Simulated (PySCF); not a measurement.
The aim was a calculation of H₃BF₂Ge, singlet, geometry from GFN2-xTB with BHANDHLYP/6-31G* (PySCF).

PySCF was given this input:
```python
from pyscf import gto, scf, dft

mol = gto.Mole()
mol.atom = '''
    B    -0.74980627    0.45169613   -0.53304884
    F    -1.93685746   -0.08539515   -0.70101394
    F    -0.62137183    1.62948473   -1.10032076
    Ge    0.72802710   -0.43955751    0.51162250
    H     0.69369556   -0.10981571    1.96463862
    H     0.68580292   -1.92672432    0.46747996
    H     2.09672909   -0.05290652    0.07321797
'''
mol.basis = '6-31g*'
mol.verbose = 4
mol.build()

mf = dft.RKS(mol)
mf.xc = '50*HF + 0.5*B88, LYP'
mf.kernel()
```

What the program printed (banner, timings and long lists left out):

```
PySCF version 2.14.0

[INPUT] verbose = 4
[INPUT] num. atoms = 7
[INPUT] num. electrons = 58
[INPUT] charge = 0
[INPUT] spin (= nelec alpha-beta = 2S) = 0
[INPUT] symmetry False subgroup None
[INPUT] Mole.unit = angstrom
[INPUT] Symbol           X                Y                Z      unit          X                Y                Z       unit  Magmom
[...]
nuclear repulsion = 246.20791099232
number of shells = 36
number of NR pGTOs = 188
number of NR cGTOs = 80
basis = 6-31g*
ecp = {}

******** <class 'pyscf.dft.rks.RKS'> ********
method = RKS
initial guess = minao
damping factor = 0
level_shift factor = 0
DIIS = <class 'pyscf.scf.diis.CDIIS'>
diis_start_cycle = 1
diis_space = 8
diis_damp = 0
SCF conv_tol = 1e-09
SCF conv_tol_grad = None
SCF max_cycles = 50
direct_scf = True
direct_scf_tol = 1e-13
XC library pyscf.dft.libxc version 7.1.2
    S. Lehtola, C. Steigemann, M. J. T. Oliveira, and M. A. L. Marques,  SoftwareX 7, 1–5 (2018)
XC functionals = 50*HF + 0.5*B88, LYP
    A. D. Becke,  Phys. Rev. A 38, 3098 (1988)
    C. Lee, W. Yang, and R. G. Parr,  Phys. Rev. B 37, 785 (1988)
    B. Miehlich, A. Savin, H. Stoll, and H. Preuss,  Chem. Phys. Lett. 157, 200 (1989)
radial grids:
    Treutler-Ahlrichs [JCP 102, 346 (1995); DOI:10.1063/1.469408] (M4) radial grids

becke partition: Becke, JCP 88, 2547 (1988); DOI:10.1063/1.454033
pruning grids: <function nwchem_prune>
grids dens level: 3
symmetrized grids: False
atomic radii adjust function: <function treutler_atomic_radii_adjust>
small_rho_cutoff = 0
Set gradient conv threshold to 3.16228e-05
Initial guess from minao.
tot grids = 92640
init E= -7369.52792646463
[...]
cycle= 1 E= -7856.48564406053  delta_E= -487  |g|=  127  |ddm|= 5.87
[...]
cycle= 2 E= -7988.36884772187  delta_E= -132  |g|= 60.8  |ddm|= 4.22
[...]
cycle= 3 E= -8046.60395319  delta_E= -58.2  |g|= 30.8  |ddm|= 5.51
[...]
cycle= 4 E= -8068.61660352343  delta_E=  -22  |g|=   21  |ddm|= 3.25
[...]
cycle= 5 E= -8081.78281403045  delta_E= -13.2  |g|= 11.9  |ddm|= 3.35
[...]
cycle= 6 E= -8085.77001721212  delta_E= -3.99  |g|= 11.5  |ddm|= 2.47
[...]
cycle= 7 E= -8087.23229993666  delta_E= -1.46  |g|= 9.79  |ddm|= 0.737
[...]
cycle= 8 E= -8089.672180981  delta_E= -2.44  |g|= 4.66  |ddm|= 2.01
[...]
cycle= 9 E= -8090.22347487941  delta_E= -0.551  |g|= 0.893  |ddm|= 1.57
[...]
cycle= 10 E= -8090.23839071023  delta_E= -0.0149  |g|= 0.223  |ddm|= 0.148
[...]
cycle= 11 E= -8090.23936503054  delta_E= -0.000974  |g|= 0.052  |ddm|= 0.0286
[...]
cycle= 12 E= -8090.23940418093  delta_E= -3.92e-05  |g|= 0.0279  |ddm|= 0.0115
[...]
cycle= 13 E= -8090.23942564789  delta_E= -2.15e-05  |g|= 0.0151  |ddm|= 0.0069
[...]
cycle= 14 E= -8090.23944181823  delta_E= -1.62e-05  |g|= 0.0133  |ddm|= 0.00335
[...]
cycle= 15 E= -8090.2394835962  delta_E= -4.18e-05  |g|= 0.00604  |ddm|= 0.0143
[...]
cycle= 16 E= -8090.23948730555  delta_E= -3.71e-06  |g|= 0.00268  |ddm|= 0.00371
[...]
cycle= 17 E= -8090.23948790827  delta_E= -6.03e-07  |g|= 0.000546  |ddm|= 0.00197
[...]
cycle= 18 E= -8090.23948791779  delta_E= -9.52e-09  |g|= 0.000158  |ddm|= 0.000217
[...]
cycle= 19 E= -8090.23948791827  delta_E= -4.8e-10  |g|= 4.67e-05  |ddm|= 3.97e-05
[...]
cycle= 20 E= -8090.23948791832  delta_E= -4.37e-11  |g|= 1.99e-05  |ddm|= 5.12e-06
[...]
Extra cycle  E= -8090.23948791834  delta_E= -2.18e-11  |g|= 1.41e-05  |ddm|= 2.21e-06
converged SCF energy = -8090.23948791834
```

Problem. What went wrong, and how is it mended?

Solution. Exact exchange was typed in per cent. The run ends without an error, but with the wrong result: -8090.23949 Eh against -2303.04169 Eh for the correct input (-5787.20 Eh). Signs: functional in use 50*HF + 0.5*B88, LYP in place of bhandhlyp. Mend: '0.5*HF + 0.5*B88, LYP'.
```diff
 mf = dft.RKS(mol)
-mf.xc = '50*HF + 0.5*B88, LYP'
+mf.xc = 'bhandhlyp'
 mf.kernel()
```
